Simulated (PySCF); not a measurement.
From one molecule to another.

First species: Ethenone, C2H2O.
SMILES: `C=C=O`

Second species: C5H8ClFO.
SMILES: `O=C([C@](CC)(F)C)Cl`

Levels: CAM-B3LYP/def2-SVPD for dipole moment, HOMO energy, LUMO energy, HOMO–LUMO gap, static isotropic polarisability and electronic spatial extent ⟨r²⟩ about the centre of nuclear charge; TDDFT CAM-B3LYP/def2-SVPD for lowest singlet excitation; TDA CAM-B3LYP/def2-SVPD for lowest triplet excitation (Tamm–Dancoff); GFN2-xTB for rotational constant A and rotational constant C. Geometries: GFN2-xTB. All species are isolated and taken at one optimised geometry, non-relativistic unless stated. Electronic properties by PySCF.

The conformers computed, where there is a choice (atom-mapped SMILES and torsion angles):
- `[CH3:1][CH2:2][C@:3]([CH3:4])([F:5])[C:6](=[O:7])[Cl:8]`: C1–C2–C3–C4 -178°, C2–C3–C6–O7 120°

```csv
property,column X,column Y
dipole moment,3.31 D,1.71 D
HOMO energy,-10.11 eV,-8.61 eV
LUMO energy,-0.18 eV,0.18 eV
HOMO–LUMO gap,9.93 eV,8.79 eV
lowest singlet excitation,5.10 eV,3.92 eV
lowest triplet excitation (Tamm–Dancoff),4.57 eV,3.57 eV
static isotropic polarisability,76.6 au,27.4 au
electronic spatial extent ⟨r²⟩ about the centre of nuclear charge,1103 bohr²,143 bohr²
rotational constant A,2.036 GHz,298.038 GHz
rotational constant C,1.291 GHz,10.097 GHz
```

(1) Which column belongs to which species?

(2) How does each property change from the first species to the second?

Results:

(1) Column X is the second species and column Y the first. The first has 5 atoms and 22 electrons, the second 16 and 72.

(2) dipole moment +1.60 D; HOMO energy -1.50 eV; LUMO energy -0.36 eV; HOMO–LUMO gap +1.14 eV; lowest singlet excitation +1.18 eV; lowest triplet excitation (Tamm–Dancoff) +1.00 eV; static isotropic polarisability +49.2 au; electronic spatial extent ⟨r²⟩ about the centre of nuclear charge +960 bohr²; rotational constant A -296.002 GHz; rotational constant C -8.806 GHz.

On the first: S1 lies 4.87 eV below the HOMO–LUMO gap; its leading configuration is HOMO→LUMO, weight 0.99. No computed singlet falls in the visible range (750 to 380 nm, 1.65 to 3.26 eV); S1 lies 0.66 eV above its blue end.

On the second: A dipole of 3.31 D is allowed in C1, and pure rotational transitions are dipole-allowed. The vertical singlet–triplet gap S1 − T1 is 0.53 eV (TDDFT singlet less Tamm–Dancoff triplet; S1: HOMO→LUMO, weight 0.95; T1: HOMO→LUMO, weight 0.94).

Run times: of two timed runs behind this (TDDFT CAM-B3LYP/def2-SVPD; inputs of 5 to 16 atoms), the shorter took 4 s of wall time and the longer 2.2 min, on one thread (processor not recorded).
